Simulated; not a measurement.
Numerical settings for the radium ion Ra+, [Rn] 7s1. Method: scalar-relativistic Kohn-Sham, r2SCAN, spin-unpolarised, spherical densities, finite nucleus; meta-GGA in the generalised Kohn-Sham scheme; Fermi nuclear charge, rms radius 5.7211 fm; computed with a radial shooting solver on a logarithmic mesh with Libxc functionals. The defaults (mesh step 0.008 in ln r, mesh end at 40 bohr or more with all orbitals vanishing there, Anderson mixing 0.5 over 9 steps, residual threshold near 1e-9 with the energy settled to 1e-9 hartree or 1e-11 of itself, here a cap of 77 iterations) give E = -24965.736 hartree and 7s at -7.531 eV in 12 iterations. Times are rough (one thread of a shared host). Changes against that run (0 stands for a change within the tolerance of the run):

| setting | iterations | converged | E (mhartree) | e(7s) (meV) | CPU (s) |
|---|---|---|---|---|---|
| mesh step in ln r 0.005 | 12 | yes | 0 | 0 | 0.31 |
| mesh step in ln r 0.003 | 13 | yes | 0 | 0 | 0.55 |
| mesh step in ln r 0.2 | 4 | no | diverged | - | 0.01 |
| mesh end (bohr) 400 | 12 | yes | 0 | 0 | 0.2 |
| mesh end (bohr) 3 | 11 | level above zero | +3.85e+03 | +6.29e+04 | 0.14 |
| residual threshold 1e-13 | 48 | yes | 0 | +0.0234 | 0.45 |
| residual threshold 0.01 | 12 | yes | 0 | 0 | 0.2 |
| mixing 2.5 | 14 | yes | 0 | +0.0601 | 0.23 |
| linear mixing, mixing 0.2 | 62 | yes | +0.00287 | +0.0611 | 0.79 |
| linear mixing, mixing 0.8 | 29 | yes | 0 | +0.0263 | 0.44 |
| mixing history 2 | 15 | yes | +0.00157 | +0.0354 | 0.23 |
| iteration cap 3 | 3 | no | +305 | -599 | 0.06 |

Settled on a wrong energy, with an occupied level pushed above zero by the early mesh end: mesh end (bohr) 3 (+3.85 hartree). Apart from these: no run marked as converged misses the energy by more than 1 mhartree. A mesh that ends early acts as a hard wall.

Hardware used for the timed runs behind this: one thread of Arm Neoverse N1. The machines were shared with other jobs.
